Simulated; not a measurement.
In III, configuration [Kr] 4d10 6s1 (not the ground configuration).

Method: Dirac Kohn-Sham, exchange-only PBE, spin-unpolarised, spherical densities, finite nucleus; Fermi nuclear charge, rms radius 4.6156 fm; computed with a radial shooting solver on a logarithmic mesh with Libxc functionals.

Energy parts (eV):
| part | energy |
|---|---|
| total | -159977.610 |
| kinetic | 168155.823 |
| electron-nucleus | -387268.265 |
| Hartree | 63400.233 |
| exchange | -4265.401 |

Orbitals (lengths in bohr, moments of r in powers of bohr; r(max) is where P^2 peaks):
1s1/2: occ. 2; eigenvalue (eV) -27758.98; r(max) 0.01922; <r^2> 0.001195
2s1/2: occ. 2; eigenvalue (eV) -4173.990; r(max) 0.1087; <r^2> 0.01941
2p1/2: occ. 2; eigenvalue (eV) -3894.210; r(max) 0.08383; <r^2> 0.01445
2p3/2: occ. 4; eigenvalue (eV) -3683.292; r(max) 0.08826; <r^2> 0.01577
3s1/2: occ. 2; eigenvalue (eV) -809.8039; r(max) 0.3157; <r^2> 0.1389
3p1/2: occ. 2; eigenvalue (eV) -696.8846; r(max) 0.3021; <r^2> 0.1340
3p3/2: occ. 4; eigenvalue (eV) -658.7939; r(max) 0.3122; <r^2> 0.1427
3d3/2: occ. 4; eigenvalue (eV) -459.0166; r(max) 0.2565; <r^2> 0.1236
3d5/2: occ. 6; eigenvalue (eV) -451.2114; r(max) 0.2594; <r^2> 0.1261
4s1/2: occ. 2; eigenvalue (eV) -141.6240; r(max) 0.7701; <r^2> 0.8141
4p1/2: occ. 2; eigenvalue (eV) -104.7397; r(max) 0.7995; <r^2> 0.9275
4p3/2: occ. 4; eigenvalue (eV) -98.0733; r(max) 0.8242; <r^2> 0.9907
4d3/2: occ. 4; eigenvalue (eV) -40.9570; r(max) 0.9241; <r^2> 1.570
4d5/2: occ. 6; eigenvalue (eV) -40.0754; r(max) 0.9340; <r^2> 1.610
5s1/2: occ. 0; eigenvalue (eV) -26.6247; r(max) 2.012; <r^2> 5.809
5p1/2: occ. 0; eigenvalue (eV) -19.1158; r(max) 2.324; <r^2> 8.157
5p3/2: occ. 0; eigenvalue (eV) -18.4525; r(max) 2.397; <r^2> 8.680
6s1/2: occ. 1; eigenvalue (eV) -10.3879; r(max) 4.741; <r^2> 28.23

The highest occupied level is 6s1/2 at -10.388 eV. The configuration is held as typed, so some empty levels lie below it. The density falls to 0.001 e/bohr^3 at r = 4.91 bohr. The electron density at the nucleus is 1.747e+05 e/bohr^3. Summed over all electrons, <r^2> = 54.12 bohr^2, which gives a Langevin (diamagnetic) susceptibility term of -42.9 x 10^-6 cm^3/mol.

Run time: the run behind this took 0.2 s of wall time on one thread of Arm Neoverse N1. The host was shared with other jobs.
